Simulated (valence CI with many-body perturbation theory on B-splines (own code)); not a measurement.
E1 transitions of Md96+

Level of theory: valence CI with perturbative core correlation (CI+MBPT): three valence electrons over a frozen Dirac-Fock core [He], a basis of 11 s, 11 p, 9 d, 7 f, 5 g, 2 h, 1 i functions for each j, with the one-electron correlation potential Σ1 (screened to all orders), the two-electron term Σ2, the three-electron term Σ3, Breit, model QED; selected single and double excitations, second order for the rest (own B-spline code, finite nucleus).

The last digits are not significant, and no measured levels were compared; by estimate large intervals hold to a few tenths of a per cent, small ones and those within an open d or f shell to about a per cent.

Lines 151 to 200 of 204 in falling wavelength, among levels below 259550 × 10³ cm⁻¹, chosen from the strongest by gf and those to the six lowest levels. Wavelengths and rates use the calculated energies. Electric multipoles are in the length gauge, E1 and E2 with the static RPA response of the core. Weak lines are less certain than strong ones. Lines between different terms over intervals too small for the method are left out, as are lines whose strength nearly cancels. The highest levels of a list are the least certain.

Levels are named by their leading jj configuration (3d3/2^4 stands for four electrons in 3d with j = 3/2), which in mixed levels can hold well under half, so a name can repeat and another be missing. Letters in brackets count levels of one name in rising energy.

| λ vac (nm) | Upper | Lower | A (s⁻¹) | log gf | Branch % |
| --- | --- | --- | --- | --- | --- |
| 0.05241 | (2p1/2 2p3/2 3p1/2) J=1/2 | (2s 2p1/2 2p3/2) J=3/2 [a] | 2.66e+15 | -0.66 | 73.1 |
| 0.05240 | (2p1/2 2p3/2 3p1/2) J=3/2 [a] | (2s 2p1/2 2p3/2) J=3/2 [a] | 1.52e+15 | -0.60 | 42.0 |
| 0.05238 | (2p1/2 2p3/2 3p1/2) J=5/2 | (2s 2p1/2 2p3/2) J=3/2 [a] | 2.30e+14 | -1.25 | 6.4 |
| 0.05230 | (2s 2p3/2 3p1/2) J=1/2 | (2s^2 2p3/2) J=3/2 | 2.14e+15 | -0.76 | 84.4 |
| 0.05230 | (2s 2p3/2 3p1/2) J=3/2 [b] | (2s^2 2p3/2) J=3/2 | 1.30e+15 | -0.67 | 77.2 |
| 0.05226 | (2p1/2 2p3/2 3p1/2) J=3/2 [b] | (2s 2p1/2 2p3/2) J=5/2 | 1.81e+15 | -0.53 | 50.9 |
| 0.05217 | (2p1/2 2p3/2 3p1/2) J=3/2 [b] | (2s 2p1/2 2p3/2) J=3/2 [a] | 2.18e+14 | -1.45 | 6.1 |
| 0.05125 | (2s 2p1/2 4s) J=3/2 | (2s 2p1/2 2p3/2) J=3/2 [b] | 8.06e+13 | -1.90 | 8.5 |
| 0.05122 | (2s 2p1/2 4s) J=1/2 [b] | (2s 2p1/2 2p3/2) J=3/2 [b] | 2.14e+14 | -1.77 | 24.5 |
| 0.05099 | (2s 2p1/2 4s) J=3/2 | (2s 2p1/2 2p3/2) J=5/2 | 3.20e+14 | -1.30 | 33.9 |
| 0.05099 | (2s 2p1/2 4s) J=1/2 [a] | (2s 2p1/2 2p3/2) J=3/2 [a] | 3.53e+14 | -1.56 | 38.9 |
| 0.05093 | (2s^2 4s) J=1/2 | (2s^2 2p3/2) J=3/2 | 4.08e+14 | -1.50 | 43.3 |
| 0.04972 | (2s^2 4f5/2) J=5/2 | (2s 2p1/2 2p3/2) J=3/2 [b] | 6.09e+13 | -1.87 | 4.7 |
| 0.04952 | (2s 2p1/2 4d3/2) J=3/2 [a] | (2s 2p1/2 2p3/2) J=3/2 [b] | 9.09e+13 | -1.87 | 5.5 |
| 0.04950 | (2s 2p1/2 3d3/2) J=3/2 [a] | (2s 2p1/2^2) J=1/2 | 1.00e+15 | -0.83 | 50.1 |
| 0.04944 | (2s 2p1/2 4d3/2) J=3/2 [b] | (2s 2p1/2 2p3/2) J=3/2 [b] | 8.95e+13 | -1.88 | 1.7 |
| 0.04939 | (2s 2p1/2 3d3/2) J=3/2 [b] | (2s 2p1/2^2) J=1/2 | 7.16e+15 | 0.02 | 87.3 |
| 0.04938 | (2s 2p1/2 3d3/2) J=1/2 | (2s 2p1/2^2) J=1/2 | 7.86e+15 | -0.24 | 89.2 |
| 0.04921 | (2s 2p3/2 3d3/2) J=5/2 | (2s 2p1/2 2p3/2) J=5/2 | 2.94e+15 | -0.19 | 46.7 |
| 0.04920 | (2s 2p1/2 4d3/2) J=5/2 | (2s 2p1/2 2p3/2) J=5/2 | 5.37e+14 | -0.93 | 43.2 |
| 0.04920 | (2s 2p1/2 4d3/2) J=3/2 [a] | (2s 2p1/2 2p3/2) J=3/2 [a] | 2.43e+14 | -1.45 | 14.8 |
| 0.04919 | (2s 2p1/2 4d3/2) J=3/2 [b] | (2s 2p1/2 2p3/2) J=5/2 | 2.70e+14 | -1.41 | 5.1 |
| 0.04919 | (2s 2p3/2 3d3/2) J=7/2 | (2s 2p1/2 2p3/2) J=5/2 | 5.61e+15 | 0.21 | 94.1 |
| 0.04918 | (2s 2p3/2 3d3/2) J=3/2 | (2s 2p1/2 2p3/2) J=5/2 | 9.83e+14 | -0.85 | 18.9 |
| 0.04915 | (2s^2 3d3/2) J=3/2 | (2s^2 2p1/2) J=1/2 | 6.20e+15 | -0.05 | 86.1 |
| 0.04913 | (2s^2 4d3/2) J=3/2 | (2s^2 2p3/2) J=3/2 | 3.01e+14 | -1.36 | 9.8 |
| 0.04913 | (2s 2p3/2 3d3/2) J=5/2 | (2s 2p1/2 2p3/2) J=3/2 [a] | 2.60e+15 | -0.25 | 41.3 |
| 0.04912 | (2s 2p1/2 4d3/2) J=5/2 | (2s 2p1/2 2p3/2) J=3/2 [a] | 1.12e+14 | -1.61 | 9.0 |
| 0.04911 | (2s 2p1/2 4d3/2) J=3/2 [b] | (2s 2p1/2 2p3/2) J=3/2 [a] | 2.70e+15 | -0.41 | 51.4 |
| 0.04910 | (2s 2p1/2 4d3/2) J=1/2 | (2s 2p1/2 2p3/2) J=3/2 [a] | 5.37e+14 | -1.41 | 12.9 |
| 0.04910 | (2s 2p3/2 3d3/2) J=3/2 | (2s 2p1/2 2p3/2) J=3/2 [a] | 2.13e+15 | -0.51 | 40.9 |
| 0.04908 | (2s 2p3/2 3d3/2) J=1/2 | (2s 2p1/2 2p3/2) J=3/2 [a] | 5.45e+15 | -0.40 | 86.9 |
| 0.04877 | (2s^2 4d5/2) J=5/2 | (2s^2 2p3/2) J=3/2 | 1.99e+15 | -0.37 | 76.4 |
| 0.04870 | (2s 2p1/2 3p3/2) J=3/2 [a] | (2s^2 2p1/2) J=1/2 | 4.17e+14 | -1.23 | 87.5 |
| 0.04865 | (2s 2p3/2 3p3/2) J=3/2 | (2s^2 2p3/2) J=3/2 | 9.91e+14 | -0.85 | 91.8 |
| 0.04861 | (2s 2p1/2 3p3/2) J=3/2 [b] | (2s^2 2p1/2) J=1/2 | 9.77e+14 | -0.86 | 94.3 |
| 0.04860 | (2s 2p1/2 3p3/2) J=1/2 | (2s^2 2p1/2) J=1/2 | 1.67e+15 | -0.93 | 96.8 |
| 0.04860 | (2p1/2^2 3p3/2) J=3/2 | (2s 2p1/2^2) J=1/2 | 8.25e+14 | -0.93 | 45.1 |
| 0.04859 | (2s 2p3/2 3p3/2) J=5/2 [a] | (2s^2 2p3/2) J=3/2 | 7.80e+14 | -0.78 | 91.2 |
| 0.04858 | (2s 2p3/2 3p3/2) J=1/2 | (2s^2 2p3/2) J=3/2 | 1.67e+15 | -0.93 | 92.8 |
| 0.04850 | (2s 2p1/2 3d5/2) J=3/2 | (2s 2p1/2^2) J=1/2 | 2.03e+14 | -1.54 | 4.0 |
| 0.04839 | (2s 2p3/2 3p3/2) J=5/2 [b] | (2s^2 2p3/2) J=3/2 | 7.65e+14 | -0.79 | 64.5 |
| 0.03969 | (2s 2p1/2 4p1/2) J=1/2 [a] | (2s^2 2p1/2) J=1/2 | 4.57e+14 | -1.67 | 46.5 |
| 0.03964 | (2s 2p1/2 4p1/2) J=3/2 | (2s^2 2p1/2) J=1/2 | 8.74e+14 | -1.08 | 62.6 |
| 0.03962 | (2p1/2^2 4p1/2) J=1/2 | (2s 2p1/2^2) J=1/2 | 1.39e+15 | -1.18 | 72.5 |
| 0.03961 | (2s 2p1/2 4p1/2) J=1/2 [b] | (2s^2 2p1/2) J=1/2 | 3.96e+14 | -1.73 | 43.3 |
| 0.03924 | (2s 2p1/2 4d3/2) J=3/2 [a] | (2s 2p1/2^2) J=1/2 | 7.49e+14 | -1.16 | 45.7 |
| 0.03918 | (2s 2p1/2 4d3/2) J=3/2 [b] | (2s 2p1/2^2) J=1/2 | 1.25e+15 | -0.94 | 23.9 |
| 0.03918 | (2s 2p1/2 4d3/2) J=1/2 | (2s 2p1/2^2) J=1/2 | 2.75e+15 | -0.90 | 66.4 |
| 0.03918 | (2s 2p3/2 3d3/2) J=3/2 | (2s 2p1/2^2) J=1/2 | 1.01e+15 | -1.03 | 19.5 |

**Question.** How does gf follow from A for the line at 0.03962 nm?

**Answer.** gf = 1.4992 × (2J+1)_upper × A / σ², with σ = 252384285 cm⁻¹ and 2J+1 = 2: gf = 0.0654.

The run behind this took 2.4 min of wall time on one thread of Intel Xeon Platinum 8259CL (Skylake/Cascade Lake). The host was shared with other jobs.
